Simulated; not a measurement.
Two isomers of C2H6GeSe: A = `[SeH][CH]1[CH2][GeH2]1`, B = `[CH3][GeH2][CH]=[Se]`.

Calculated with an electronic-structure code (gas phase, PBE0-D4/def2-TZVP geometries, no zero-point term in ΔE). CBS: MP2 limit from def2 TZ/QZ plus the TZ coupled-cluster correction, frozen cores. Functionals use def2-TZVPP. B3LYP here is the variant with VWN-RPA as its local correlation; programs differ in this. For Ge, Se outer-core shells are correlated without core-valence functions, which leaves a few kJ/mol of doubt a bond. Scalar relativity is left out up to krypton. Each species was taken in one conformer, which may not be the lowest.

(1) Which is lower in electronic energy at CCSD(T)/CBS, and by how much? (An estimate is asked.)

(2) Give E(B) − E(A) in kJ/mol with CCSD/def2-TZVPP, PBE0-D4, ωB97M-V, PBE-D4, CCSD(T)/def2-TZVPP, r2SCAN-D4, B3LYP. (An estimate is asked.)

Largest T1 diagnostic: 0.013.

Results:

(1) The program gave: B, by 64.8 kJ/mol.

(2) The program gave: CCSD/def2-TZVPP -68.7, PBE0-D4 -49.3, ωB97M-V -57.3, PBE-D4 -54.0, CCSD(T)/def2-TZVPP -70.3, r2SCAN-D4 -57.0, B3LYP -73.2. None reverses the order clearly.

In def2-TZVPP, CCSD(T) changes the Hartree–Fock value by +14.4 kJ/mol (the triples alone add −1.6 kJ/mol) and MP2 changes it by +23.5 kJ/mol. From PBE to PBE0 (25 % exact exchange), in def2-TZVPP and without D4, E(B) − E(A) moves by +5.0 kJ/mol.

Wall-clock times of runs on species here (10 atoms): PBE-D4/def2-TZVPP single point (2 runs), 3 to 3.4 s each; r2SCAN-D4/def2-TZVPP single point (2 runs), 6 to 6.5 s each; wB97M-V/def2-TZVPP single point (2 runs), 15 to 16 s each; CCSD(T)/def2-TZVPP single point (2 runs), 4.5 to 4.6 min each. They ran on 4 threads of Arm Neoverse V1. The hosts were shared, so the times are rough. The program was a development build.
